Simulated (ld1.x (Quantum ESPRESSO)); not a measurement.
## Scattering properties, PAW potential for Pu (Z = 94)

plutonium (Pu), PAW, made with ld1.x (Quantum ESPRESSO) 7.5 (PBEsol, scalar-relativistic). Core [Xe] 4f14 5d10, reference 5f6 6s2 6p6 6d0 7s1 7p0 (charge +1). Waves: 6s (bound): rcut 1.80, rcutus 2.35 bohr; 7s (bound): rcut 1.80, rcutus 2.35 bohr; 6p (bound): rcut 2.30, rcutus 2.70 bohr; 7p (bound, empty): rcut 2.30, rcutus 2.70 bohr; 6d (bound, empty): rcut 2.65, rcutus 3.55 bohr; 6d channel at 0.75 Ry: rcut 2.65, rcutus 3.55 bohr; 5f (bound): rcut 1.60, rcutus 1.75 bohr; 5f channel at -0.15 Ry: rcut 1.60, rcutus 1.75 bohr. Local part: all-electron potential smoothed inside 1.45 bohr (lloc = -2). Core correction: Bessel-smoothed model core, default radius (core density twice the valence density). Augmentation charge: PSQ, inside the norm-conserving radii.

The phase is arctan(r·u′/u) with u = r·R(r), unwrapped; energies in Ry, scanned from -6 to 5 Ry. A pole is an energy at which the radial function vanishes at the test radius. The pseudo phase is shifted by a multiple of π to meet the all-electron one at the reference energy, and phase errors are pseudo minus all-electron; the curves can meet again beyond the range given. Levels narrower than the energy grid can be missing from the lists of poles. n/a: not evaluated, since a narrow level or a reset projector energy made the automatic matching unsafe.

```csv
channel,radius (bohr),reference energy (Ry),"poles, all-electron","poles, pseudo",unbroken range about the reference energy with phases within 0.05 rad,phase error 1 Ry above the reference energy (rad)
s,3.86,-0.66,"0.23, 4.58",0.23,n/a,n/a
p,3.86,-0.37,"-2.07, 1.30","-2.07, 1.29",below 2.8,-0.001
d,3.86,-0.50,"-0.16, 3.05","-2.09, -0.16, 2.49",-1.8 to 1.1,-0.002
f,3.86,-0.60,"-0.57, 1.85","-0.57, 1.84",the whole range,-0.000
```

Note: ghost state, extra bound levels that the all-electron valence spectrum of the same l lacks: s at -186.1 eV (p, d not tested). A true bound ghost makes a file unfit for plane-wave use. Its overlap operator is not positive definite in a basis up to 400 Ry (lowest eigenvalue p -0.01, d -0.48), so the file is unfit for use: the generalised eigenproblem breaks down once the basis is large enough, and its test numbers describe a broken file.

Phases in the p channel:

```
E (Ry)  all-electron  pseudo
 -6.00         1.457   1.457
 -5.48         1.451   1.451
 -4.96         1.444   1.444
 -4.44         1.435   1.435
 -3.92         1.423   1.423
 -3.40         1.408   1.408
 -2.88         1.385   1.385
 -2.36         1.323   1.323
 -1.84        -1.755  -1.755
 -1.32        -1.845  -1.845
 -0.80        -1.997  -1.997
 -0.28        -2.685  -2.686
  0.24        -4.294  -4.294
  0.76        -4.600  -4.601
  1.28        -4.709  -4.710
  1.80        -4.781  -4.784
  2.32        -4.861  -4.871
  2.84        -5.016  -5.068
  3.36        -5.853  -6.557
  3.88        -7.457  -7.593
  4.40        -7.690  -7.747
  4.92        -7.771  -7.813
```

The phases are scanned on a grid, which can step over a narrow ghost, so a range of agreement may be shorter than given.

The calculation behind this took 2.6 s (wall time) on one thread (processor not recorded).
